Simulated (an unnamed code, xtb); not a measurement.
System: sum formula KOH (charge 0, singlet). SMILES: [OH][K]

Atoms: K1, O2, H3. Bonds: K1-O2, O2-H3.

Optimised bond lengths (Å) and angles (degrees) at several levels: GFN-FF with xtb; GFN1-xTB with xtb; GFN2-xTB with xtb; SVWN5/def2-TZVP with the unnamed code; r2SCAN/def2-TZVP with the unnamed code; B3LYP-D3(BJ)/def2-TZVP with the unnamed code; MP2/def2-TZVP with the unnamed code.

GFN2-xTB and B3LYP-D3(BJ) were started from bent geometries. The other five levels were started from the exactly linear B3LYP-D3(BJ) structure and stay linear by symmetry, so their angles do not show whether they would prefer a bent molecule. MP2 was run with 10 occupied orbitals frozen and only 4 correlated.

```
coordinate  GFN-FF  GFN1-xTB  GFN2-xTB  SVWN5/def2-TZVP  r2SCAN/def2-TZVP  B3LYP-D3(BJ)/def2-TZVP  MP2/def2-TZVP
----------  ------  --------  --------  ---------------  ----------------  ----------------------  -------------
K1-O2        2.474     2.142     2.160            2.172             2.217                   2.222          2.270
O2-H3        0.982     0.967     0.958            0.966             0.958                   0.957          0.959
K1-O2-H3     180.0     180.0     140.6            180.0             180.0                   180.0          180.0
```
